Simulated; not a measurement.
Program: an electronic-structure code. Geometries: PBE0-D4/def2-TZVP. ΔE: electronic, gas phase. CCSD(T)/CBS adds triple-zeta CCSD(T) − MP2 to the extrapolated MP2 energy (def2 sets, frozen cores). DFT in def2-TZVPP. For Ge outer-core shells are correlated without core-valence functions, which leaves a few kJ/mol of doubt a bond. Scalar relativity is left out up to krypton. Each species was taken in one conformer, which may not be the lowest.

`[CH3][GeH]([CH3])[Cl]` + `N#[C][GeH2][SH]` → `[CH3][GeH]([SH])[Cl]` + `[CH3][GeH2][C]#N`  (redistribution)

| species | PBE-QIDH energy (Eh) |
| --- | --- |
| `[CH3][GeH]([CH3])[Cl]` | -2616.80460 |
| `N#[C][GeH2][SH]` | -2568.97201 |
| `[CH3][GeH]([SH])[Cl]` | -2975.53508 |
| `[CH3][GeH2][C]#N` | -2210.24543 |

Q: Work out ΔE.

A: ΔE = (-2975.53508) + (-2210.24543) − (-2616.80460) − (-2568.97201) = -0.00390 Eh = -0.11 eV. CCSD(T)/CBS gives -0.11 eV.

Q: What do rigid-rotor, harmonic-oscillator terms from PBE0-D4/def2-TZVP frequencies (298.15 K, 1 bar) make of the CCSD(T)/CBS value? (Best estimate.)

A: the program gave: ΔZPE = +0.01 eV, ΔH = -0.11 eV, ΔS = -2 J/(mol·K), ΔG = -0.10 eV.

Largest T1 diagnostic among the species: 0.012.

Leaving LDA and LC-ωPBE aside and taking each functional with its dispersion term where it has one, the values, not all of them listed here, spread over 0.02 eV, from PBE-D4 to ωB97X-V.

Wall-clock times of runs on species here (7 to 11 atoms): PBE-D4/def2-TZVPP single point (4 runs), 1.6 to 3.8 s each on 2 to 4 threads; PBE0-D4/def2-TZVP vibrational analysis (4 runs), 33 s to 4.5 min each on 2 to 4 threads, plus one NVIDIA H100 GPU for one of the runs. They ran on various AMD EPYC, Arm Neoverse and Intel Xeon processors (where recorded). Some hosts and some GPUs were shared with other jobs. The program was a development build.
